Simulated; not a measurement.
System: CSi2 (charge +1, doublet). 
Geometry from a B3LYP-D3(BJ)/def2-TZVP optimisation:
```
C
Si 1 1.7618
Si 1 1.7618 2 180.00
```
Charge +1, spin multiplicity 2.

Basis-set convergence of Hartree-Fock and MP2 correlation energies (hartree) with the program. Frozen core in correlated methods unless marked; unrestricted references for open shells; no spin-orbit coupling. No relativistic terms.

```tsv
basis	functions	E(HF)	E(corr, MP2)
cc-pV(D+d)Z	60	-615.35459	-0.22392
cc-pV(T+d)Z	108	-615.37962	-0.27094
cc-pV(Q+d)Z	183	-615.38617	-0.28968
```

Task: Extrapolate the correlation energy of the two largest sets (X = 3 and 4) as X^-3.

Result: E(corr) = (64·(-0.28968) - 27·(-0.27094))/37 = -0.3034 Eh, an estimate of the basis-set limit. The largest set recovers 95.5 % of it.
